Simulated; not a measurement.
Isomers of C4H22N6Ni²⁺ (triplet), relaxed with PBE-D4/def2-SVP; total energies from the program at RPA@PBE/def2-TZVP.

```
isomer                            description  energy (Eh)
     A  trans-[Ni(NH3)2(en)2]2+ (C4H22N6Ni²⁺)  -2001.47725
     B    cis-[Ni(NH3)2(en)2]2+ (C₄H₂₂N₆Ni²⁺)  -2001.47907
```

Correlated methods freeze 15 core orbitals; core or outer-core shells of Ni are correlated, in sets that lack core-valence functions.

Work out the relative energies (1 Eh = 2625.5 kJ/mol) and the Boltzmann populations at 500 K from electronic energies alone (R = 8.314 J/mol/K).

ΔE: A 4.8, B 0.0 kJ/mol. RT = 4.16 kJ/mol. Factors exp(−ΔE/RT): A 0.315, B 1; sum 1.315. Populations: A 24.0 %, B 76.0 %. Zero-point energy, vibrational entropy and symmetry numbers are left out and can shift these; an error of 4 kJ/mol changes a ratio by a factor of 2.6. Over the other density-functional and correlated levels in def2 sets, the gap between B and A ranges from 3 to 4 kJ/mol.

Timing: of two timed runs behind this (inputs of 33 atoms), the shorter took 7 s of wall time and the longer 9.5 s, on one NVIDIA H100 GPU, with 2 threads of AMD EPYC 7R13. The hosts and some GPUs were shared with other jobs. The program was a development build.
